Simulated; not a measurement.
Reactions of `C[Se]B(C)F`.

Isolated molecules relaxed with PBE0-D4/def2-TZVP; ΔE leaves out vibrations. CBS: MP2 limit from def2 TZ/QZ plus the TZ coupled-cluster correction, frozen cores. This one scheme is used for every species. Functionals use def2-TZVPP. Triplets are unrestricted, without spin–orbit coupling. Elements past krypton have def2 core potentials. For In, Se outer-core shells are correlated without core-valence functions, which leaves a few kJ/mol of doubt a bond. Scalar relativity is left out up to krypton. One conformer a species, not always the lowest.

```csv
reaction,CCSD/CBS(def2) (kcal/mol),HF/CBS(def2) (kcal/mol),ωB97M-V (kcal/mol),PBE0-D4 (kcal/mol),CCSD(T)/CBS(def2) (kcal/mol)
`C[Se]B(C)F` + `CC(=O)O` → `CB(F)OC(C)=O` + `C[SeH]`,-10.3,-15.6,-10.7,-8.3,-9.4
`C[Se]B(C)F` → `[CH2]` (triplet) + `CB(F)[SeH]`,100.0,66.6,103.2,102.1,103.0
`C[Se]B(C)F` + `C#[C][InH2]` → `C[Se][InH2]` + `C#CB(C)F`,-15.4,-17.1,-14.6,-15.9,-14.9
`C[Se]B(C)F` + PH₃ → `C[Se]P` + `CBF`,11.8,9.3,12.0,11.9,12.2
`C[Se]B(C)F` + HCl → `C[Se]B(F)Cl` + CH₄,-19.1,-19.6,-19.8,-20.0,-19.5
`C[Se]B(C)F` + `C[Se][SiH3]` → `C[Se][SiH2][Se]C` + `CBF`,0.3,0.3,0.7,0.6,0.4
`C[Se]B(C)F` + CH₃OH → `COB(C)F` + `C[SeH]`,-18.0,-22.7,-18.8,-16.7,-17.2
`C[Se]B(C)F` + CH₃NH₂ → `C[Se]CN` + `CBF`,23.1,22.3,22.6,23.1,23.1
`C[Se]B(C)F` + `[SiH3]S` → `CS[SiH3]` + `C[Se]BF`,15.4,15.0,15.6,15.2,15.1
`C[Se]B(C)F` + `CCC(C)=O` → `C[Se]BF` + `CC(=O)C(C)C`,12.7,13.6,13.2,13.6,12.3
```

Largest T1 diagnostic: 0.015, for `C#[C][InH2]`.

Wall times of runs on species here (2 to 16 atoms): PBE0-D4/def2-TZVPP single point (26 runs), 0.2 to 14 s each on 2 to 4 threads, plus one NVIDIA H100 GPU for 3 of the runs; PBE0-D4/def2-TZVP vibrational analysis (22 runs), 1.5 s to 7.5 min each on 2 to 4 threads. They ran on various AMD EPYC, Arm Neoverse and Intel Xeon processors (where recorded). Some hosts and some GPUs were shared, so the times are rough. The program was a development build.
